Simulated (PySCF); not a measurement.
C5H9NO.
Numbering: `[CH3:1][N:2]([CH3:3])/[CH:4]=[CH:5]/[CH:6]=[O:7]` (hydrogens: H8, H9, H10 on C1; H11, H12, H13 on C3; H14 on C4; H15 on C5; H16 on C6)

Level: wB97X-D/pcSseg-2 in PySCF, non-relativistic, on one gas-phase PBE0-D3(BJ)/def2-TZVP geometry that isn't relaxed in the solvent. The solvent is an IEF-PCM continuum (Bondi radii, 1.10 Å for H, scaled by 1.2). Specific hydrogen bonds and non-electrostatic terms are outside this model.

Gas phase at wB97X-D/pcSseg-2: HOMO -7.88 eV, LUMO 0.88 eV, dipole 5.82 D.

What does the continuum do to the energy, the frontier levels and the dipole at wB97X-D/pcSseg-2 in chloroform?

```tsv
solvent	ε	E(solvent) − E(gas) (kcal/mol)	polarisation term (kcal/mol)	distortion of the solute (kcal/mol)	HOMO (eV)	LUMO (eV)	dipole (D)
chloroform	4.711	-6.83	-8.10	1.27	-7.85	0.79	7.25
```

The polarisation term is half the interaction of the solute with the surface charges that it induces; the rest is the cost of distorting the solute's density. The sum is the electrostatic part of solvation alone.

Which radius a makes the point-dipole formula ΔE = −[(ε − 1)/(2ε + 1)]·μ²/a³ give the value in chloroform, with the gas-phase dipole?

μ = 2.289 au and |ΔE| = 0.01088 Eh give a = 2.94 Å; the farthest nucleus lies 3.76 Å from the centroid of the nuclei, so such a sphere wouldn't even hold the nuclei. The formula assumes a rigid point dipole at the centre of a sphere.

Conformer computed: `[CH3:1][N:2]([CH3:3])/[CH:4]=[CH:5]/[CH:6]=[O:7]`: C1–N2–C4–C5 -2°, C4–C5–C6–O7 1°.

The pairwise dispersion term of wB97X-D wasn't added to the energies; at a given geometry it leaves orbitals and properties as they are.

Of two timed runs behind this (wB97X-D/pcSseg-2 NMR shielding; inputs of 16 atoms), the shorter took 1.7 min of wall time and the longer 1.9 min, on one thread of Arm Neoverse V1. The hosts were shared with other jobs, which can slow a run.
